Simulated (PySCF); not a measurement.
Predicted microwave data (PBE0/def2-SVPD in PySCF (dipole) on a GFN2-xTB geometry, gas phase) for one isomer of C5H10FN:

```
Rotational constants : A = 3855, B = 1874, C = 1377 MHz
Dipole components    : |μa| = 0.03 D, |μb| = 0.46 D, |μc| = 0.13 D
Inertial defect      : -33.85 u·Å²
κ                    : -0.60
```

**Question.** Which candidate fits, each taken in the one conformer that was computed?
A. `[CH2:1]=[N:2][C:3]([CH3:4])([CH3:5])[CH2:6][F:7]` with C1–N2–C3–C4 -139°, N2–C3–C6–F7 -68°
B. `[CH3:1]/[C:2]([F:3])=[C:4](\[CH3:5])[CH2:6][NH2:7]` with C2–C4–C6–N7 121°, C4–C6–N7–H 177° and -64°

**Answer.** B. It is C/C(F)=C(\C)CN, an asymmetric top, point group C1. The candidates at the same level (rigid rotor, commonest isotopes):

```tsv
SMILES	A (MHz)	B (MHz)	C (MHz)	μa (D)	μb (D)	μc (D)	Δ (u·Å²)	point group	rotor
C/C(F)=C(\C)CN	3855	1874	1377	0.03	0.46	0.13	-33.85	C1	asymmetric top
C=NC(C)(C)CF	2845	2535	1943	0.92	0.91	0.97	-116.91	C1	asymmetric top
```

`C=NC(C)(C)CF` has C 41 % too high. No structure here is proved a minimum.

Time and hardware: of two timed runs behind this (TDDFT PBE0/def2-SVPD; inputs of 17 atoms), the shorter took 84 s of wall time and the longer 99 s, on one thread of AMD EPYC (where recorded). Some hosts were shared, so the times are rough.
